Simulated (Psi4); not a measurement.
The Psi4 input:
```
memory 2 GB

molecule mol {
0 1
B     0.063640    0.315376   -0.024141
Cl   -1.540658   -0.035747   -0.517427
F     0.474086    1.577062   -0.067854
S     1.211370   -0.940813    0.547327
H     2.224294   -0.109737    0.770419
}

set {
  basis cc-pvdz
  reference rhf
  freeze_core true
}

energy('qcisd(t)')
print_variables()
```

What does this run give for the MP2 correlation energy, number of basis functions, nuclear repulsion energy?


The MP2 correlation energy comes out as -0.5346 Eh and the number of basis functions is 69. The nuclear repulsion energy is 185.1863 Eh.
